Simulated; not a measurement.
Reactions of CH4OSeSi, SMILES `O[SiH]1C[Se]1`.

Calculated with an electronic-structure code (gas phase, PBE0-D4/def2-TZVP geometries, no zero-point term in ΔE). CBS: MP2 limit from def2 TZ/QZ plus the TZ coupled-cluster correction, frozen cores. Functionals use def2-TZVPP. For Se outer-core shells are correlated without core-valence functions, which leaves a few kJ/mol of doubt a bond. Scalar relativity is left out up to krypton. One conformer a species, not always the lowest.

```tsv
reaction	r2SCAN-D4 (eV)	PBE-D4 (eV)	CCSD(T)/CBS(def2) (eV)
`O[SiH]1C[Se]1` + `COC(C)S` → `C[SiH]1C[Se]1` + `COC(O)S`	1.19	1.12	1.25
`O[SiH]1C[Se]1` + `[SiH3][Al]1[O][SiH2]1` → `[SiH3][SiH]1C[Se]1` + `[OH][Al]1[O][SiH2]1`	-0.35	-0.34	-0.38
`O[SiH]1C[Se]1` + `FC=C(Cl)Cl` → `F[SiH]1C[Se]1` + `OC=C(Cl)Cl`	-0.73	-0.72	-0.75
`O[SiH]1C[Se]1` + `CC(C)(O)F` → `C1[SiH2][Se]1` + `CC(O)(F)CO`	1.85	1.74	1.85
```

Largest T1 diagnostic: 0.016, for `[SiH3][Al]1[O][SiH2]1`.

Wall-clock times of runs on species here: PBE0-D4/def2-TZVP vibrational analysis (9 runs), 46 s to 2.8 min each. They ran on 2 to 4 threads of various Arm Neoverse and Intel Xeon processors (where recorded). Some shared hosts; development build.
